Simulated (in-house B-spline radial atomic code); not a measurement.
Configurations of Sg⁵⁺, with energies counted from [Rn] 5f14 6d1. Computed with a radial B-spline atomic code at the basis-set limit: Dirac-Hartree-Fock, average of configuration, Fermi nucleus of rms radius 5.96664 fm. Energies include first-order Breit, QED and recoil terms.

Occupations are held fixed; configurations that lie above the ionisation limit could autoionise.

| configuration | E - E(ref) (eV) | highest orbital | its <r> (bohr) |
| --- | --- | --- | --- |
| [Rn] 5f14 8f1 | 43.835 | 8f7/2 | 8.321 |
| [Rn] 5f14 10s1 | 43.901 | 10s1/2 | 9.353 |
| [Rn] 5f14 9d1 | 44.038 | 9d5/2 | 9.055 |
| [Xe] 4f14 5d10 5f14 6s2 6p5 6d1 7s1 | 49.61 | 7s1/2 | 2.354 |
| [Rn] 5f13 6d1 8p1 | 67.062 | 8p3/2 | 5.023 |
| [Xe] 4f14 5d10 5f14 6s2 6p5 6d1 10s1 | 90.784 | 10s1/2 | 9.319 |
| [Xe] 4f13 5d10 5f14 6s2 6p6 6d1 10g1 | 832.26 | 10g7/2 | 22.82 |

(1) Order these further configurations by energy, lowest first.
A. [Xe] 4f14 5d10 5f14 6s2 6p5 6d1 7f1
B. [Rn] 5f14 8s1
C. [Rn] 5f14 8g1
D. [Rn] 5f13 6d1 10s1
E. [Xe] 4f14 5d10 5f14 6s2 6p5 6d1 9g1

(2) How far above the reference does [Xe] 4f14 5d10 5f14 6s2 6p5 6d1 10g1 lie?

(3) How far above the reference does [Rn] 5f13 6d1 6g1 lie?

## Answers

(1) B (27.528 eV), C (49.294 eV), D (78.656 eV), A (84.816 eV), E (97.838 eV).

(2) 99.012 eV; its least bound orbital is 10g7/2 with <r> = 22.83 bohr.

(3) 78.062 eV; its least bound orbital is 6g7/2 with <r> = 7.084 bohr.

Cost: 15 timed runs behind this took 1.5 to 4.3 s of wall time each (median 1.9 s), on one thread (processor not recorded).
